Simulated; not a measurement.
The numbers below are computed, except where a source is named.
All-electron atom: neutral bohrium in [Rn] 5f13 6d6 7s2 (not the ground configuration).

Level of theory: Dirac Kohn-Sham, PBE, spin-unpolarised, spherical densities, point nucleus; open shells fill j = l - 1/2 first (a radial shooting solver on a logarithmic mesh with Libxc functionals).

Energy parts (eV):
| part | energy |
|---|---|
| total | -1139728.24 |
| kinetic | 1575179.62 |
| electron-nucleus | -3109116.39 |
| Hartree | 411677.45 |
| exchange-correlation | -17468.93 |

Orbitals (lengths in bohr, moments of r in powers of bohr; <r^-3> diverges for s and p1/2):
1s1/2: occ. 2; eigenvalue (eV) -170172.3
2s1/2: occ. 2; eigenvalue (eV) -33824.92
2p1/2: occ. 2; eigenvalue (eV) -32723.49
2p3/2: occ. 4; eigenvalue (eV) -24303.13; <r^-3> 62070
3s1/2: occ. 2; eigenvalue (eV) -8938.829
3p1/2: occ. 2; eigenvalue (eV) -8448.165
3p3/2: occ. 4; eigenvalue (eV) -6432.621; <r^-3> 16500
3d3/2: occ. 4; eigenvalue (eV) -5723.671; <r^-3> 2978
3d5/2: occ. 6; eigenvalue (eV) -5361.564; <r^-3> 2062
4s1/2: occ. 2; eigenvalue (eV) -2484.500
4p1/2: occ. 2; eigenvalue (eV) -2256.142
4p3/2: occ. 4; eigenvalue (eV) -1692.592; <r^-3> 4726
4d3/2: occ. 4; eigenvalue (eV) -1352.786; <r^-3> 827.0
4d5/2: occ. 6; eigenvalue (eV) -1257.952; <r^-3> 553.3
4f5/2: occ. 6; eigenvalue (eV) -810.8594; <r^-3> 148.0
4f7/2: occ. 8; eigenvalue (eV) -783.5199; <r^-3> 135.2
5s1/2: occ. 2; eigenvalue (eV) -613.8078
5p1/2: occ. 2; eigenvalue (eV) -516.3213
5p3/2: occ. 4; eigenvalue (eV) -361.1459; <r^-3> 1294
5d3/2: occ. 4; eigenvalue (eV) -223.4579; <r^-3> 200.6
5d5/2: occ. 6; eigenvalue (eV) -200.9914; <r^-3> 131.4
6s1/2: occ. 2; eigenvalue (eV) -100.7704
6p1/2: occ. 2; eigenvalue (eV) -68.4743
5f5/2: occ. 6; eigenvalue (eV) -42.6827; <r^-3> 23.69
6p3/2: occ. 4; eigenvalue (eV) -39.6711; <r^-3> 221.7
5f7/2: occ. 7; eigenvalue (eV) -38.4789; <r^-3> 21.16
7s1/2: occ. 2; eigenvalue (eV) -7.4168
6d3/2: occ. 4; eigenvalue (eV) -6.0702; <r^-3> 17.37
6d5/2: occ. 2; eigenvalue (eV) -4.2524; <r^-3> 10.05

The highest occupied level is 6d5/2 at -4.252 eV. Summed over all electrons, <r^2> = 84.22 bohr^2, which gives a Langevin (diamagnetic) susceptibility term of -66.7 x 10^-6 cm^3/mol. The density falls to 0.001 e/bohr^3 at r = 4.65 bohr.

Cost: the calculation behind this took 0.25 s on one thread (processor not recorded).
